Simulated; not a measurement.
All-electron atom: Bk in [Rn] 5f9 7s2 (the NIST ground configuration).

Method: Dirac Kohn-Sham, BLYP, spin-unpolarised, spherical densities, finite nucleus; open shells fill j = l - 1/2 first; Fermi nuclear charge, rms radius 5.82 fm (estimated from 0.836 A^(1/3) + 0.57 fm); computed with a radial shooting solver on a logarithmic mesh with Libxc functionals.

Energy parts (hartree):
total: -32200.5823
kinetic: 40602.6417
electron-nucleus: -84197.6567
Hartree: 11924.5746
exchange-correlation: -530.1419

Orbitals (lengths in bohr, moments of r in powers of bohr):
orbital,occ.,eigenvalue (hartree),<r^2>,<1/r>,small-component weight
1s1/2,2,-4840.194,0.0002249,135.0,1.44e-01
2s1/2,2,-922.6141,0.003282,34.58,3.44e-02
2p1/2,2,-892.5330,0.002229,34.61,3.46e-02
2p3/2,4,-708.8873,0.003387,24.24,2.86e-02
3s1/2,2,-236.7535,0.02127,12.50,1.19e-02
3p1/2,2,-222.7472,0.01897,12.43,1.19e-02
3p3/2,4,-179.8488,0.02503,9.677,1.01e-02
3d3/2,4,-157.6101,0.01865,9.582,9.99e-03
3d5/2,6,-149.1794,0.02024,9.059,9.56e-03
4s1/2,2,-62.08980,0.09753,5.367,4.41e-03
4p1/2,2,-55.61772,0.09651,5.262,4.31e-03
4p3/2,4,-44.13660,0.1228,4.318,3.62e-03
4d3/2,4,-33.84003,0.1205,4.144,3.41e-03
4d5/2,6,-31.76918,0.1286,3.960,3.25e-03
4f5/2,6,-18.20515,0.1186,3.713,2.91e-03
4f7/2,8,-17.64177,0.1224,3.643,2.84e-03
5s1/2,2,-14.04410,0.4053,2.421,1.49e-03
5p1/2,2,-11.41974,0.4345,2.310,1.39e-03
5p3/2,4,-8.52970,0.5538,1.952,1.14e-03
5d3/2,4,-4.67463,0.6813,1.731,9.31e-04
5d5/2,6,-4.24480,0.7316,1.658,8.76e-04
5f5/2,6,-0.14100,1.944,1.106,4.24e-04
5f7/2,3,-0.08812,2.190,1.064,3.98e-04
6s1/2,2,-1.97004,1.991,1.007,3.57e-04
6p1/2,2,-1.20322,2.518,0.8882,2.82e-04
6p3/2,4,-0.76058,3.568,0.7279,1.98e-04
7s1/2,2,-0.14140,18.13,0.3145,3.50e-05

The highest occupied level is 5f7/2 at -2.398 eV. The density falls to 0.001 e/bohr^3 at r = 5.11 bohr. The electron density at the nucleus is 9.456e+06 e/bohr^3. For comparison, the ionisation energy in NIST's Atomic Spectra Database is 6.198 eV (measured). In exact Kohn-Sham theory the highest level is minus the ionisation energy, but local and semilocal functionals leave it too shallow, through self-interaction and a potential that decays too fast; potentials with the right tail come closer.

Beside tabulated values, note that spin-unpolarised runs miss the spin-polarisation part of the exchange energy of open shells.

Cost: the calculation behind this took 0.23 s of wall time on one thread (processor not recorded).
